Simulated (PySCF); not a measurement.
Species: C₄H₈O₄Si.
Cartesian coordinates in Å at the GFN2-xTB level; atoms count from 1:
```
atom  x, y, z in Å
C1    -3.0227   -0.8580    0.1462
O2    -1.7348   -0.2760   -0.0303
C3    -1.6919    0.9307   -0.5945
O4    -2.6769    1.5304   -0.9504
Si5    0.0797    1.6109   -0.8327
O6     0.9997    0.5669    0.0560
C7     2.3347    0.6174    0.0767
C8     2.9345   -0.4151    0.9851
O9     2.9485    1.4225   -0.5654
H10   -3.5173   -0.9732   -0.8202
H11   -2.8626   -1.8260    0.6135
H12   -3.6396   -0.2192    0.7812
H13    0.4372    1.5533   -2.2452
H14    0.1763    2.9593   -0.2863
H15    2.9260   -0.0255    2.0020
H16    3.9618   -0.6129    0.6939
H17    2.3404   -1.3240    0.9605
```

The closed-shell SCF was solved with PySCF and density fitting under several settings on one GFN2-xTB geometry (grid level 2 and gas phase unless stated).

```
                                             settings  basis functions  SCF cycles     E (Eh)  HOMO (eV)  LUMO (eV)  dipole (D)
                                        PBE0/pcSseg-1              200          15  -747.0035      -7.87      -0.65        3.44
                                       PBE0/def2-SVPD              260          15  -746.6572      -7.99      -0.84        3.55
LC-wPBE/def2-SVPD, IEF-PCM methanol, start guess atom              260          12  -746.9300     -10.90       1.52        4.49
```

Task: Estimate the row for these settings: PBE0/6-311G**, energy threshold 1e-07 Eh.

Result: 
| settings | basis functions | SCF cycles | E (Eh) | HOMO (eV) | LUMO (eV) | dipole (D) |
| --- | --- | --- | --- | --- | --- | --- |
| PBE0/6-311G**, energy threshold 1e-07 Eh | 218 | 10 | -747.1811 | -7.77 | -0.56 | 3.30 |

Task: Over all rows, what range does the HOMO–LUMO gap span?

Result: From 7.15 eV (PBE0/def2-SVPD) to 12.42 eV (LC-wPBE/def2-SVPD, IEF-PCM methanol, start guess atom). The functional of the narrowest has 25 % exact exchange, that of the widest range-separated exact exchange.

Task: Compare two rows with the functional PBE0: PBE0/6-311G**, energy threshold 1e-07 Eh and PBE0/def2-SVPD. Which energy is lower, and by how much?

Result: PBE0/6-311G**, energy threshold 1e-07 Eh (218 functions) lies 0.5239 Eh or 329 kcal/mol below PBE0/def2-SVPD (260 functions). The smaller set gives the lower energy; the two sets aren't nested, so the variational bound doesn't order them by size.

Cycle counts include a coarse-grid stage where the run had one. All basis functions are spherical, in the Pople sets too. The species at its GFN2-xTB geometry (one conformer only).

Run times: 4 timed runs behind this (inputs of 17 atoms) took 1.8 to 3.1 min of wall time each, on one thread (processor not recorded). For example: PBE0/6-311G** NMR shielding, 1.8 min; PBE0/pcSseg-1 NMR shielding, 2.2 min; TDDFT PBE0/def2-SVPD, 3.1 min. The times give a sense of scale, and aren't a controlled comparison.
